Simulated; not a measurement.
Basis sets compared for Nb(NMe)(NMe2)3 (C₇H₂₁N₄Nb). Total charge 0; singlet. Geometry PBE-D4/def2-SVP. The program on 2 threads of AMD EPYC 7R13 on a shared host and a share (18 GiB) of an NVIDIA H100 80GB HBM3; times are rough, and most runs start from earlier orbitals.

```xyz
33

Nb   -0.257   -0.083    0.051
N    -1.916   -0.623    0.377
C    -3.244   -1.056    0.638
H    -4.000   -0.321    0.271
H    -3.469   -2.030    0.142
H    -3.429   -1.195    1.730
N     0.678    0.108    1.832
C     0.097    0.071    3.158
C     2.123    0.214    1.855
H     0.487   -0.787    3.761
H    -1.004   -0.027    3.097
H     0.327    1.000    3.737
H     2.549    0.205    0.827
H     2.472    1.157    2.344
H     2.600   -0.636    2.403
N    -0.376    1.687   -0.915
C    -1.548    2.321   -1.483
C     0.810    2.513   -1.012
H    -1.776    3.297   -0.986
H    -2.435    1.667   -1.375
H    -1.415    2.540   -2.572
H     1.689    2.020   -0.538
H     1.091    2.731   -2.072
H     0.683    3.497   -0.497
N     0.623   -1.494   -1.097
C     0.138   -2.821   -1.416
C     1.855   -1.167   -1.785
H    -0.045   -2.946   -2.513
H    -0.811   -3.025   -0.886
H     0.872   -3.612   -1.122
H     2.189   -0.131   -1.553
H     2.694   -1.851   -1.503
H     1.747   -1.223   -2.897
```

In the def2 sets Nb takes a core potential; there is no spin–orbit coupling. Single mean-field runs in def2-TZVP are fitted with def2-universal-jkfit.

Binding counts from free atoms (Nb sextet, N quartet, C triplet, H doublet) in the same basis, without a counterpoise term.

```
           level  functions  energy (Eh)  HOMO (eV)  LUMO (eV)  binding per atom (eV)  wall time
 PBE-D4/def2-SVP        290    -554.4994      -4.26      -0.64                   4.19      2.4 s
PBE0-D4/def2-SVP        290    -554.5112      -5.47       0.14                   4.09      2.7 s
```

Estimate the rows for PBE-D4/def2-TZVP (with forces), PBE0-D4/def2-TZVP (with forces).


```csv
level,functions,energy (Eh),HOMO (eV),LUMO (eV),binding per atom (eV),wall time
PBE-D4/def2-TZVP (with forces),507,-555.0570,-4.39,-0.82,4.14,3.4 s
PBE0-D4/def2-TZVP (with forces),507,-555.0576,-5.56,-0.03,4.04,3.7 s
```
